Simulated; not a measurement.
Reaction (ligand exchange at the Si–Cl bond): `F[SiH](Cl)Cl` + `BCS` → `BCS[SiH](F)Cl` + HCl

Calculated with an electronic-structure code (gas phase, PBE0-D4/def2-TZVP geometries, no zero-point term in ΔE). CBS: MP2 limit from def2 TZ/QZ plus the TZ coupled-cluster correction, frozen cores. This one scheme is used for every species. Functionals use def2-TZVPP. B3LYP here is the variant with VWN-RPA as its local correlation; programs differ in this. Each species was taken in one conformer, which may not be the lowest. Close contacts that the SMILES don't draw, and that count in the energies: S···B 2.11 Å in `BCS[SiH](F)Cl`.

```
      level  ΔE (kJ/mol)
    BLYP-D4          6.5
  r2SCAN-D4          1.7
   B3LYP-D4         12.7
    ωB97M-V          9.6
        PBE         -1.9
       PBE0          5.6
    r2SCANh          6.0
HF/def2-SVP         60.0
```

Q: What does CCSD(T)/CBS give? (Estimate.)

A: Computed: +7.0 kJ/mol. The listed levels differ from it by -0.5, -5.3, 5.7, 2.6, -8.9, -1.4, -1.0, 53.0 kJ/mol.

Largest T1 diagnostic among the species: 0.012.

The D4 term adds −14.4 kJ/mol with B3LYP and −7.9 kJ/mol with PBE0; it sums over pairs of atoms, weighted by their polarisabilities, and B3LYP, whose exchange is more repulsive, gets the larger term. From BLYP to BHLYP (50 % exact exchange), in def2-TZVPP and without D4, ΔE moves by +11.3 kJ/mol.

CCSD(T)/CBS has its own doubt, a few kJ/mol and more with outer-core shells, so smaller differences from it don't rank the levels.

Wall-clock times of runs on species here (2 to 11 atoms): CCSD(T)/def2-SVP single point (4 runs), 0.1 to 9.5 s each; B3LYP-D4/def2-TZVPP single point (4 runs), 0.25 to 9 s each; wB97M-V/def2-TZVPP single point (4 runs), 0.8 to 18 s each; PBE0-D4/def2-TZVP vibrational analysis (4 runs), 1.5 s to 4.2 min each. They ran on 2 to 4 threads of Arm Neoverse V1 (where recorded). Some hosts were shared, so the times are rough. The program was a development build.
